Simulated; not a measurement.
Consider the ligand exchange at a B–C bond: `CC#CB(S)Cl` + silanol → `[SiH3]OB(S)Cl` + `C#CC`.

Calculated with an electronic-structure code (gas phase, PBE0-D4/def2-TZVP geometries, no zero-point term in ΔE). CBS: MP2 limit from def2 TZ/QZ plus the TZ coupled-cluster correction, frozen cores. This one scheme is used for every species. Each species was taken in one conformer, which may not be the lowest.

```
        species  CCSD(T)/def2-TZVPP energy (Eh)
   `CC#CB(S)Cl`                      -998.78648
      `O[SiH3]`                      -366.62321
`[SiH3]OB(S)Cl`                     -1248.99905
         `C#CC`                      -116.43720
```

Task: Work out ΔE.

Result: ΔE = (-1248.99905) + (-116.43720) − (-998.78648) − (-366.62321) = -0.02656 Eh = -69.7 kJ/mol. CCSD(T)/CBS gives -70.0 kJ/mol.

Largest T1 diagnostic among the species: 0.013.

The D4 term adds −3.5 kJ/mol with B3LYP and −1.8 kJ/mol with PBE0; it sums over pairs of atoms, weighted by their polarisabilities, and B3LYP, whose exchange is more repulsive, gets the larger term. From PBE to PBE0 (25 % exact exchange), in def2-TZVPP and without D4, ΔE moves by −6.9 kJ/mol.

B3LYP here is the variant with VWN-RPA as its local correlation; programs differ in this.

Wall-clock times of runs on species here (6 to 10 atoms): PBE0-D4/def2-TZVPP single point (4 runs), 0.75 to 3.6 s each; CCSD(T)/def2-TZVPP single point (4 runs), 5.5 s to 3 min each. They ran on 2 to 4 threads of Arm Neoverse V1 (where recorded). Some hosts were shared, so the times are rough. The program was a development build.
